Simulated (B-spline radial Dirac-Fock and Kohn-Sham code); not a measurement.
Rn 6p3/2: cross section and angular parameters

System: the Rn atom, configuration [Xe] 4f14 5d10 6s2 6p6; threshold 9.27 eV (orbital energy of the model). These are calculated numbers from a radial B-spline solver; the model is Dirac-Hartree-Slater photoionisation with a Latter tail; cross sections with all multipoles, angular parameters from the dipole term and its interference with E2.

For linearly polarised light dσ/dΩ = σ/(4π) [1 + β P₂(cos θ) + (δ + γ cos²θ) sin θ cos φ], with θ from the polarisation vector and φ the angle between the beam and the projection of the electron momentum on the plane normal to the polarisation.

```
hν (eV)  σ (kb)       β       γ       δ
   52.1     518   1.428   0.239  -0.019
    150    54.0  -0.247   0.001   0.010
    198    37.6  -0.122  -0.064   0.029
    200    37.1  -0.115  -0.065   0.029
    232    31.0   0.015  -0.061   0.036
    250    28.4   0.090  -0.050   0.038
    304    22.5   0.298   0.001   0.041
    410    15.7   0.608   0.114   0.037
    440    14.4   0.678   0.143   0.035
    480    12.9   0.759   0.177   0.032
    845    5.95   1.193   0.312   0.011
    891    5.51   1.225   0.313   0.009
 1486.9    2.53   1.481   0.232  -0.003
   1640    2.16   1.519   0.200  -0.004
   1930    1.65   1.575   0.140  -0.004
   2000    1.56   1.586   0.127  -0.004
   2880   0.826   1.680   0.001  -0.001
   3190   0.686   1.700  -0.025   0.000
   5010   0.288   1.759  -0.022   0.009
 5414.7   0.246   1.765   0.002   0.010
   5830   0.211   1.769   0.033   0.012
   6000       ?       ?       ?       ?
   7400   0.128   1.775   0.183   0.017
   8080   0.105   1.774   0.259   0.019
   8320  0.0986   1.773   0.287   0.019
 9251.7  0.0777   1.769   0.399   0.022
  10000  0.0651   1.765   0.490   0.023
  11000  0.0522   1.758   0.614   0.026
  12000  0.0425   1.750   0.736   0.028
  15000  0.0248   1.722   1.087   0.035
```

Problem. Give the values at 6000 eV.

Solution. σ = 0.199 kb, β = 1.770, γ = 0.047, δ = 0.012.
